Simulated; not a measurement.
PBE against PBE0 for [SnCl3]+. Each level is taken at its own relaxed geometries (where no basis is named, def2-TZVP with def2 ECPs; DFT functionals carry a dispersion term only where D3 is named).

The structure compared is the lowest at PBE0 among those that both levels reach and that pass the checks made (modes over 15 cm⁻¹, clear bonding, no singlet with degenerate open orbitals and, where defined, T1 under 0.022 for singlets or 0.03 for open shells and <S²> within 0.1 of the pure value). Its geometry at PBE0:

```xyz
4

Sn    -0.0001     0.0000     0.0000
Cl     2.1734    -0.2718    -0.4071
Cl    -0.9297    -0.9673     1.7787
Cl    -1.2438     1.2391    -1.3716
```
Charge +1, spin multiplicity 1.

| quantity | PBE | r2SCAN | B3LYP (VWN5) | PBE0 | PBE − PBE0 |
|---|---|---|---|---|---|
| triplet above singlet (kcal/mol) | 41.4 | 43.5 | 43.3 | 47.5 | -6.1 |
| mean Cl–Sn bond of the singlet (Å) | 2.255 | 2.234 | 2.252 | 2.228 | +0.027 |
| highest mode of the singlet (cm⁻¹) | 433 | 454 | 440 | 461 | -28 |
| harmonic zero-point energy of the singlet (kcal/mol) | 2.18 | 2.28 | 2.22 | 2.33 | -0.15 |

Energy differences are electronic, without zero-point terms. Open shells are unrestricted. Singlets are unrestricted at PBE, r2SCAN, B3LYP (VWN5), PBE0. Only some starts were tried; other isomers or loose complexes may lie lower. Modes are matched by rank, not by symmetry. The multiplicity alone is fixed; the levels may sit in different spatial states. 

PBE0 is itself an approximate functional, so these are differences between two approximations. Differences are taken before rounding.
Like structures have the same bonds, angles within 12° and torsions within 30°; open shells and d-metal species must also agree within 0.045 Å and 12 % in the top mode, and such a diatomic may not be both longer by over 0.015 Å and stiffer by over 3 % at one level, to screen out the grossest mismatches of electronic state.
Spin–orbit coupling is left out, which matters for heavy atoms.
Bonds are judged by distance (1.2 times the sum of covalent radii, 1.32 for bridging hydrogen, 1.5 where pieces are held stiffly; atoms across a flat four-ring of two O, N, S or halogen bridges, and doubly bridged s-block atoms, are not joined).
